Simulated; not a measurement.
Total energies of C₁₀H₂₄O₆Ti (relaxed from a model of cis-Ti(OEt)2(moe)2, whose bonding it doesn't keep) from the program at PBE0-D4/def2-TZVP, gas phase (1 Eh = 27.2114 eV = 2625.5 kJ/mol). The reference geometry is relaxed at PBE-D4/def2-SVP.

| state | geometry | energy (Eh) |
| --- | --- | --- |
| charge 0 singlet | reference | -1695.68998 |
| charge 1 doublet | reference | -1695.38152 |
| charge 1 doublet | relaxed at PBE-D4/def2-SVP | -1695.39836 |
| free Ti atom (triplet) | – | -849.14317 |
| free O atom (triplet) | – | -75.01860 |
| free C atom (triplet) | – | -37.80537 |
| free H atom (doublet) | – | -0.50104 |

Single mean-field runs in def2-TZVP are fitted with def2-universal-jkfit.

(1) Work out the vertical ionisation energy to the doublet.

(2) How much does the charge 1 doublet relax, and what is the adiabatic ionisation energy?

(3) What is the binding energy per atom against free atoms?

(1) E(charge 1 doublet) − E(charge 0 singlet) = -1695.38152 − (-1695.68998) = 0.30846 Eh = 8.39 eV. For comparison, −ε of the highest occupied level is 6.94 eV at this level, 1.45 eV less.

(2) Relaxation: -1695.38152 − (-1695.39836) = 0.01684 Eh = 0.46 eV. Adiabatic ionisation energy: 0.29162 Eh = 7.94 eV, without zero-point energy. 

(3) Atoms: 1 × (-849.14317) + 6 × (-75.01860) + 10 × (-37.80537) + 24 × (-0.50104) = -1689.33343 Eh. Binding: -1689.33343 − (-1695.68998) = 6.35655 Eh = 172.97 eV, or 4.22 eV for each of 41 atoms (no zero-point energy, no counterpoise term).

Cost: 3 timed runs behind this (PBE0-D4/def2-TZVP single point; inputs of 41 atoms) took 9.5 to 13 s of wall time each, on one NVIDIA H100 GPU, with 2 threads of AMD EPYC 7R13. Launch command: `dft run in.yaml --threads 2 --pin off --events-out ev --progress --plain --max-ram 22528MiB --backend cuda --devices 0, --max-vram 18GiB`. The hosts and some GPUs were shared with other jobs. The program was a development build.
